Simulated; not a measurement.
Gas-phase electronic energies from the program, PBE0-D4/def2-TZVP geometries. CBS: MP2 limit from def2 TZ/QZ plus the TZ coupled-cluster correction, frozen cores. This one scheme is used for every species, atoms too. Functionals use def2-TZVPP. B3LYP here is the variant with VWN-RPA as its local correlation; programs differ in this. HSE06 is defined as in plane-wave codes. No spin–orbit coupling; open shells (•) take unrestricted orbitals. Spin–orbit coupling would lower the free atoms: a little for C, O. Scalar relativity is left out up to krypton. One conformer a species, not always the lowest.

`CC(C)[O][Zn][O]C(C)C` → 6 C• + 14 H• + 2 O• + Zn (atom)  (atomization)

`CC(C)[O][Zn][O]C(C)C`:

```xyz
23

C    -1.484   -1.392   -1.685
C    -1.269   -2.341   -0.519
C    -2.375   -2.216    0.512
O    -0.002   -2.163    0.061
Zn    0.491   -0.637    0.814
O     1.070    0.776    1.712
C     1.601    1.908    1.074
C     2.874    1.573    0.317
C     0.574    2.570    0.172
H    -0.667   -1.483   -2.404
H    -1.517   -0.355   -1.328
H    -2.426   -1.593   -2.202
H    -1.279   -3.370   -0.909
H    -2.194   -2.894    1.349
H    -3.355   -2.447    0.084
H    -2.416   -1.191    0.903
H     1.857    2.615    1.877
H     3.591    1.083    0.978
H     3.342    2.468   -0.103
H     2.652    0.893   -0.516
H     0.321    1.907   -0.666
H    -0.340    2.783    0.730
H     0.950    3.506   -0.250
```

Task: What is ΔE at CCSD(T)/CBS? (Best estimate.)

Result: The calculation gave: +2113.8 kcal/mol.

Task: What do these levels give: LDA (SPW92), PBE-D4, HSE06-D4, CAM-B3LYP-D4, B3LYP, CAM-B3LYP? (Best estimate.)

Result: Computed: LDA (SPW92) 2421.4, PBE-D4 2154.2, HSE06-D4 2122.1, CAM-B3LYP-D4 2121.7, B3LYP 2087.6, CAM-B3LYP 2111.5 kcal/mol.

Largest T1 diagnostic among the species: 0.017.

In def2-TZVPP, CCSD(T) changes the Hartree–Fock value by +513.5 kcal/mol (the triples alone add +29.4 kcal/mol) and MP2 by +546.9 kcal/mol; breaking electron pairs costs correlation energy, which Hartree–Fock lacks. From r2SCAN to r2SCAN0 (25 % exact exchange), in def2-TZVPP and without D4, ΔE moves by −29.4 kcal/mol: exact exchange takes away binding that semilocal exchange gives to molecules.

For atomizations the MP2-based limit and the directly extrapolated one differ by several kJ/mol either way, and by 10 to 25 for some Ge, Se and Sn compounds, so smaller differences from it don't rank the levels.

Wall-clock times of runs on species here (23 atoms): B3LYP-D4/def2-TZVPP single point, 7 s; PBE-D4/def2-TZVPP single point, 7.5 s; PBE0-D4/def2-TZVPP single point, 8 s; CAM-B3LYP-D4/def2-TZVPP single point, 12 s; PBE0-D4/def2-TZVP relaxation, 2.8 min. They ran on one NVIDIA H100 GPU, with 4 threads (processor not recorded). Some GPUs were shared with other jobs. The program was a development build.
